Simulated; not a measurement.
Reactions of CH6AlBrSi, SMILES `[CH3][Al]([SiH3])[Br]`.

Calculated with an electronic-structure code (gas phase, PBE0-D4/def2-TZVP geometries, no zero-point term in ΔE). CCSD(T)/CBS adds triple-zeta CCSD(T) − MP2 to the extrapolated MP2 energy (def2 sets, frozen cores). DFT in def2-TZVPP. For Br, Ge outer-core shells are correlated without core-valence functions, which leaves a few kJ/mol of doubt a bond. Scalar relativity is left out up to krypton. Each species was taken in one conformer, which may not be the lowest. Close contacts that the SMILES don't draw, and that count in the energies: Br···B 2.46 Å in `CBC(Cl)Br`.

| reaction | ωB97X-V (kJ/mol) | PBE-D4 (kJ/mol) | CCSD(T)/CBS(def2) (kJ/mol) |
| --- | --- | --- | --- |
| `[CH3][Al]([SiH3])[Br]` + `CBC(Cl)Br` → `[CH3][Al]([Br])[Br]` + `CBC([SiH3])Cl` | -212 | -184 | -212 |
| `[CH3][Al]([SiH3])[Br]` + `C=CCCC` → `C=[CH][Al]([CH3])[SiH3]` + `CCCBr` | 184 | 178 | 185 |
| `[CH3][Al]([SiH3])[Br]` + `CC(=N)S` → `[CH3][Al]([SH])[Br]` + `CC(=N)[SiH3]` | -113 | -96 | -118 |
| `[CH3][Al]([SiH3])[Br]` + `F[Si]O[SiH3]` → `[CH3][Al]([SiH3])[O][SiH3]` + `F[Si]Br` | 43 | 32 | 42 |
| `[CH3][Al]([SiH3])[Br]` + `BN[SiH2]F` → `BN([SiH3])[SiH2]F` + `[CH3][AlH][Br]` | -28 | -8 | -31 |
| `[CH3][Al]([SiH3])[Br]` + `OBCCO` → `[CH3][Al]([SiH3])[CH2]O` + `OBCBr` | 215 | 203 | 215 |
| `[CH3][Al]([SiH3])[Br]` + `C[S][GeH2][OH]` → `C[S][GeH2][SiH3]` + `[CH3][Al]([OH])[Br]` | -122 | -118 | -128 |
| `[CH3][Al]([SiH3])[Br]` + `CC(O)CO` → `CC([SiH3])CO` + `[CH3][Al]([OH])[Br]` | -179 | -166 | -188 |
| `[CH3][Al]([SiH3])[Br]` + `CC(C)[SiH3]` → `C[CH](C)[Al]([CH3])[Br]` + `[SiH3][SiH3]` | 10 | 9 | 10 |
| `[CH3][Al]([SiH3])[Br]` + `[OH][GeH2][SH]` → `[SiH3][O][GeH2][SH]` + `[CH3][AlH][Br]` | -91 | -64 | -92 |

Largest T1 diagnostic: 0.014, for `F[Si]O[SiH3]`.

Wall times of runs on species here (3 to 16 atoms): PBE-D4/def2-TZVPP single point (29 runs), 0.81 to 17 s each on 2 to 4 threads, plus one NVIDIA H100 GPU for one of the runs; CCSD(T)/def2-TZVPP single point (29 runs), 3.3 s to 15 min each on 2 to 4 threads, plus one NVIDIA H100 GPU for 3 of the runs. They ran on various AMD EPYC, Arm Neoverse and Intel Xeon processors (where recorded). Some hosts and some GPUs were shared with other jobs. The program was a development build.
